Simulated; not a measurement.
A set of 12 reactions (ligand exchange), with CCSD(T)/CBS values in kJ/mol:

```
                                                                  reaction      ΔE
                     `[OH][AlH]/[CH]=C/F` + H₂S → `[OH][AlH][SH]` + `C=CF`   -91.0
              `[SiH3][BH][GaH2]` + `N[SiH3]` → `[SiH3]BN[SiH3]` + `[GaH3]`  -133.6
        `[NH2][Al]([F])[O][SiH3]` + CH₃OH → `C[O][Al]([F])[O][SiH3]` + NH₃   -36.8
             `[SiH3]/C=[CH]\[GaH2]` + `OCS` → `[SiH3]OCS` + `C=[CH][GaH2]`   -89.8
     `C[SiH2]N[SiH3]` + `S[SiH](Cl)Cl` → `C[SiH2]S[SiH](Cl)Cl` + `N[SiH3]`   -12.8
      `C[O][Sc]([Cl])[Cl]` + `O[SiH3]` → `[SiH3][O][Sc]([Cl])[Cl]` + CH₃OH   -12.8
                 `[CH3][In]([OH])[Br]` + H₂S → `[CH3][In]([SH])[Br]` + H₂O   -60.5
`OB(Br)O[SiH3]` + `[OH][Al]([F])[F]` → `[F][Al]([F])[O][SiH3]` + `OB(O)Br`   -15.3
            `[NH2][Ga]([SH])[SH]` + `CNC` → `C[N](C)[Ga]([NH2])[SH]` + H₂S    52.8
               `[F][GeH2][AlH2]` + `N=C=O` → `O=C=[N][AlH2]` + `[F][GeH3]`  -128.9
                                     `COB(N)OC` + HBr → `COB(N)Br` + CH₃OH    30.2
                         `NB(F)[SiH2]Cl` + CH₃NH₂ → `CNB(F)[SiH2]Cl` + NH₃   -15.4
```

Calculated with an electronic-structure code (gas phase, PBE0-D4/def2-TZVP geometries, no zero-point term in ΔE). CCSD(T)/CBS is the MP2 limit (def2-TZVPP, def2-QZVPP) plus CCSD(T) − MP2 in def2-TZVPP, frozen cores. This one scheme is used for every species. Double bonds are as drawn, so ΔE can hold a change between cis and trans. Functionals use def2-TZVPP. B3LYP here is the variant with VWN-RPA as its local correlation; programs differ in this. def2 core potentials past Kr. For Br, Ga, Ge, In, Sc outer-core shells are correlated without core-valence functions, which leaves a few kJ/mol of doubt a bond. Scalar relativity is left out up to krypton. Each species was taken in one conformer, which may not be the lowest.

Question: Give the mean, mean absolute and largest difference (level minus CCSD(T)/CBS, kJ/mol) for: PBE-D4, B3LYP-D4, ωB97X-V, ωB97M-V, PBE, r2SCAN, PBE0, SCS-MP2/def2-TZVPP, CCSD/def2-TZVPP, CCSD(T)/def2-TZVPP, HF/def2-QZVPP, SCS-MP2/def2-QZVPP, HF/CBS(def2), CCSD/CBS(def2). (An estimate is asked.)

Answer: the program gave:
| level | mean | mean absolute | largest |
| --- | --- | --- | --- |
| PBE-D4 | 3.7 | 6.0 | 20.6 |
| B3LYP-D4 | 0.2 | 3.1 | -7.8 |
| ωB97X-V | 0.9 | 2.8 | -6.2 |
| ωB97M-V | 0.5 | 2.8 | -9.8 |
| PBE | 5.0 | 6.3 | 20.5 |
| r2SCAN | 2.0 | 2.4 | 10.2 |
| PBE0 | 3.0 | 4.9 | 15.4 |
| SCS-MP2/def2-TZVPP | -2.1 | 4.2 | -12.9 |
| CCSD/def2-TZVPP | -0.1 | 3.1 | 7.1 |
| CCSD(T)/def2-TZVPP | -0.1 | 2.2 | -5.3 |
| HF/def2-QZVPP | -2.5 | 12.4 | -33.4 |
| SCS-MP2/def2-QZVPP | -2.2 | 3.4 | -12.1 |
| HF/CBS(def2) | -2.6 | 12.5 | -33.5 |
| CCSD/CBS(def2) | 0.0 | 1.9 | -4.2 |

The largest T1 diagnostic in the set is 0.018, for `N=C=O` (customary mark 0.02).

CCSD(T)/CBS is a level of theory with its own doubt, and the functionals carry their triple-zeta basis error, so these figures describe this set and don't rank the functionals.

Wall times of runs on species here (2 to 15 atoms): PBE-D4/def2-TZVPP single point (42 runs), 0.2 to 8.5 s each on 2 to 8 threads, plus one NVIDIA H100 GPU for 4 of the runs; B3LYP-D4/def2-TZVPP single point (42 runs), 0.25 to 11 s each on 2 to 8 threads, plus one NVIDIA H100 GPU for 4 of the runs; wB97X-V/def2-TZVPP single point (42 runs), 0.45 to 19 s each on 2 to 8 threads, plus one NVIDIA H100 GPU for 4 of the runs; MP2/def2-QZVPP single point (34 runs), 3.4 to 35 s each on 2 to 8 threads, plus one NVIDIA H100 GPU for 7 of the runs; PBE0-D4/def2-TZVP relaxation (42 runs), 0.6 to 99 s each on 2 to 8 threads, plus one NVIDIA H100 GPU for 7 of the runs; PBE0-D4/def2-TZVP vibrational analysis (35 runs), 0.8 s to 5 min each on 2 to 8 threads, plus one NVIDIA H100 GPU for 2 of the runs. They ran on various AMD EPYC, Arm Neoverse and Intel Xeon processors (where recorded). Some hosts and some GPUs were shared with other jobs. The program was a development build.
